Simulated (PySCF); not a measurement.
PySCF input (MN15/def2-TZVPD):

```python
from pyscf import gto, scf, dft

mol = gto.M(
    atom='''
    Ga    1.06284164   -0.19159123   -0.35720940
    Br   -0.61806743    1.64249970   -1.11577861
    Br   -0.32330659   -1.47280461    1.43216408
    ''',
    basis='def2-tzvpd',
    charge=-1,
    spin=0,
    verbose=4,
)

mf = dft.RKS(mol, xc='mn15').density_fit(auxbasis='def2-universal-jkfit')
mf.grids.level = 4
mf.conv_tol = 1e-9
mf.max_cycle = 100
mf.max_memory = 1500
mf.kernel()
if not mf.converged:
    mf = mf.newton()
    mf.kernel(mf.make_rdm1())
mf.analyze()
```

Output:

```
PySCF version 2.14.0

[INPUT] verbose = 4
[INPUT] num. atoms = 3
[INPUT] num. electrons = 102
[INPUT] charge = -1
[INPUT] spin (= nelec alpha-beta = 2S) = 0
[INPUT] symmetry False subgroup None
[INPUT] Mole.unit = angstrom
[INPUT] Symbol           X                Y                Z      unit          X                Y                Z       unit  Magmom
[INPUT]  1 Ga     1.062841640000  -0.191591230000  -0.357209400000 AA    2.008479613384  -0.362054952569  -0.675027935120 Bohr   0.0
[INPUT]  2 Br    -0.618067430000   1.642499700000  -1.115778610000 AA   -1.167978169214   3.103874592680  -2.108515988548 Bohr   0.0
[INPUT]  3 Br    -0.323306590000  -1.472804610000   1.432164080000 AA   -0.610960909367  -2.783197347897   2.706397876640 Bohr   0.0

nuclear repulsion = 602.144652421811
number of shells = 56
number of NR pGTOs = 330
number of NR cGTOs = 168
basis = def2-tzvpd
ecp = {}

******** <class 'pyscf.df.df_jk.DFRKS'> ********
method = DFRKS
initial guess = minao
damping factor = 0
level_shift factor = 0
DIIS = <class 'pyscf.scf.diis.CDIIS'>
diis_start_cycle = 1
diis_space = 8
diis_damp = 0
SCF conv_tol = 1e-09
SCF conv_tol_grad = None
SCF max_cycles = 100
direct_scf = False
XC library pyscf.dft.libxc version 7.1.2
    S. Lehtola, C. Steigemann, M. J. T. Oliveira, and M. A. L. Marques,  SoftwareX 7, 1–5 (2018)
XC functionals = mn15
    H. S. Yu, X. He, S. L. Li, and D. G. Truhlar,  Chem. Sci. 7, 5032–5051 (2016)
    H. S. Yu, X. He, S. L. Li, and D. G. Truhlar,  Chem. Sci. 7, 5032–5051 (2016)
radial grids:
    Treutler-Ahlrichs [JCP 102, 346 (1995); DOI:10.1063/1.469408] (M4) radial grids

becke partition: Becke, JCP 88, 2547 (1988); DOI:10.1063/1.454033
pruning grids: <function nwchem_prune>
grids dens level: 4
symmetrized grids: False
atomic radii adjust function: <function treutler_atomic_radii_adjust>
small_rho_cutoff = 0
Set gradient conv threshold to 3.16228e-05
Initial guess from minao.
tot grids = 90752
******** <class 'pyscf.df.df.DF'> ********
auxbasis = def2-universal-jkfit
init E= -7071.30751648894
  HOMO = -0.234792967653473  LUMO = -0.0527861990970724  gap/eV = 4.95266
cycle= 1 E= -7074.21854200298  delta_E= -2.91  |g|= 1.06  |ddm|= 1.98
  HOMO = -0.0729142454348512  LUMO = 0.0844054158304948  gap/eV = 4.28089
cycle= 2 E= -7074.19047357278  delta_E= 0.0281  |g|= 1.21  |ddm|= 1.43
  HOMO = -0.0789448949418112  LUMO = 0.117150310392397  gap/eV = 5.33602
cycle= 3 E= -7074.32833309903  delta_E= -0.138  |g|= 0.186  |ddm|= 0.714
[...]
cycle= 11 E= -7074.33088301967  delta_E= -1.13e-10  |g|= 4.87e-06  |ddm|= 8.36e-05
  HOMO = -0.0919766012595558  LUMO = 0.10461243810587  gap/eV = 5.34946
Extra cycle  E= -7074.33088301969  delta_E= -2e-11  |g|= 3.99e-06  |ddm|= 2.08e-05
converged SCF energy = -7074.33088301969
**** SCF Summaries ****
Total Energy =                       -7074.330883019692919
Nuclear Repulsion Energy =             602.144652421811429
One-electron Energy =               -11067.635880836065553
Two-electron Energy =                 3391.160345394560863
Two-electron Coulomb Energy =         3649.759466173871715
DFT Exchange-Correlation Energy =     -258.599120779310852
HOMO-LUMO gap [eV] =                     5.349460237473581
**** MO energy ****
MO #1   energy= -479.811891026915  occ= 2
MO #2   energy= -479.811852983071  occ= 2
MO #3   energy= -369.956004043212  occ= 2
MO #4   energy= -61.0618894991216  occ= 2
MO #5   energy= -61.0618518106641  occ= 2
MO #6   energy= -55.7107961588375  occ= 2
MO #7   energy= -55.7107585683205  occ= 2
MO #8   energy= -55.7097107532904  occ= 2
MO #9   energy= -55.7096741005903  occ= 2
MO #10  energy= -55.7092288357316  occ= 2
MO #11  energy= -55.7091905349088  occ= 2
MO #12  energy= -44.7660279728792  occ= 2
MO #13  energy= -40.2304754000725  occ= 2
MO #14  energy= -40.2289382270695  occ= 2
MO #15  energy= -40.228745777162   occ= 2
MO #16  energy= -8.08508546544783  occ= 2
MO #17  energy= -8.08504783468034  occ= 2
MO #18  energy= -6.18119627982761  occ= 2
MO #19  energy= -6.18115829525427  occ= 2
MO #20  energy= -6.17897785169886  occ= 2
MO #21  energy= -6.17894249983267  occ= 2
MO #22  energy= -6.17788369962042  occ= 2
MO #23  energy= -6.17784447005667  occ= 2
MO #24  energy= -5.09556116571534  occ= 2
MO #25  energy= -3.5880230032701   occ= 2
MO #26  energy= -3.58523173549989  occ= 2
MO #27  energy= -3.58403912609038  occ= 2
MO #28  energy= -2.47362829235372  occ= 2
MO #29  energy= -2.47359117457858  occ= 2
MO #30  energy= -2.47317711868823  occ= 2
MO #31  energy= -2.47314196109702  occ= 2
MO #32  energy= -2.47233684777732  occ= 2
MO #33  energy= -2.47229791807081  occ= 2
MO #34  energy= -2.4705844522495   occ= 2
MO #35  energy= -2.47054757960661  occ= 2
MO #36  energy= -2.47050780757563  occ= 2
MO #37  energy= -2.47046949419043  occ= 2
MO #38  energy= -0.749019242397897 occ= 2
MO #39  energy= -0.747988251785644 occ= 2
MO #40  energy= -0.747000384119742 occ= 2
MO #41  energy= -0.746449152381264 occ= 2
MO #42  energy= -0.744824983629129 occ= 2
MO #43  energy= -0.595280671828053 occ= 2
MO #44  energy= -0.587398466477567 occ= 2
MO #45  energy= -0.263822080104784 occ= 2
MO #46  energy= -0.175360199245235 occ= 2
MO #47  energy= -0.16045960311519  occ= 2
MO #48  energy= -0.158017346248108 occ= 2
MO #49  energy= -0.146080544846261 occ= 2
MO #50  energy= -0.137580415547876 occ= 2
MO #51  energy= -0.0919766012595558 occ= 2
MO #52  energy= 0.10461243810587   occ= 0
MO #53  energy= 0.144227709322209  occ= 0
MO #54  energy= 0.150633468427746  occ= 0
MO #55  energy= 0.15603468348319   occ= 0
MO #56  energy= 0.180142629028997  occ= 0
MO #57  energy= 0.190738995079604  occ= 0
MO #58  energy= 0.197605318874517  occ= 0
MO #59  energy= 0.203545647613692  occ= 0
MO #60  energy= 0.204270500981827  occ= 0
MO #61  energy= 0.207472513526189  occ= 0
MO #62  energy= 0.236864951016986  occ= 0
MO #63  energy= 0.249769307935671  occ= 0
MO #64  energy= 0.25792166288595   occ= 0
MO #65  energy= 0.261455535384207  occ= 0
MO #66  energy= 0.279976676366404  occ= 0
MO #67  energy= 0.298587622016899  occ= 0
MO #68  energy= 0.304946257152824  occ= 0
MO #69  energy= 0.31138404591361   occ= 0
MO #70  energy= 0.335669341844433  occ= 0
MO #71  energy= 0.340190696495716  occ= 0
MO #72  energy= 0.347335077695471  occ= 0
MO #73  energy= 0.356298015955008  occ= 0
MO #74  energy= 0.359082925035131  occ= 0
MO #75  energy= 0.371182479628834  occ= 0
MO #76  energy= 0.371632462102572  occ= 0
MO #77  energy= 0.374913364412294  occ= 0
MO #78  energy= 0.395042880538673  occ= 0
MO #79  energy= 0.461379144708413  occ= 0
MO #80  energy= 0.47331249236372   occ= 0
MO #81  energy= 0.488256858573007  occ= 0
MO #82  energy= 0.49432420370632   occ= 0
MO #83  energy= 0.507091266255321  occ= 0
MO #84  energy= 0.532736117740491  occ= 0
MO #85  energy= 0.535971415564191  occ= 0
MO #86  energy= 0.56779126876933   occ= 0
MO #87  energy= 0.571764196172978  occ= 0
MO #88  energy= 0.581015885365799  occ= 0
MO #89  energy= 0.587898941892306  occ= 0
MO #90  energy= 0.610657555499684  occ= 0
MO #91  energy= 0.637275684264305  occ= 0
MO #92  energy= 0.669469782052762  occ= 0
MO #93  energy= 0.6800454731554    occ= 0
MO #94  energy= 0.693136555125566  occ= 0
MO #95  energy= 0.693676717216725  occ= 0
MO #96  energy= 0.701960136972659  occ= 0
MO #97  energy= 0.704639897084018  occ= 0
MO #98  energy= 0.707217001616494  occ= 0
MO #99  energy= 0.715683631940752  occ= 0
MO #100 energy= 0.727505959697352  occ= 0
MO #101 energy= 0.770904979408508  occ= 0
MO #102 energy= 0.811732513697812  occ= 0
MO #103 energy= 0.850113449278313  occ= 0
MO #104 energy= 1.06301453248875   occ= 0
MO #105 energy= 1.07744377180325   occ= 0
MO #106 energy= 1.08004136137977   occ= 0
MO #107 energy= 1.08077544962979   occ= 0
[...]
```
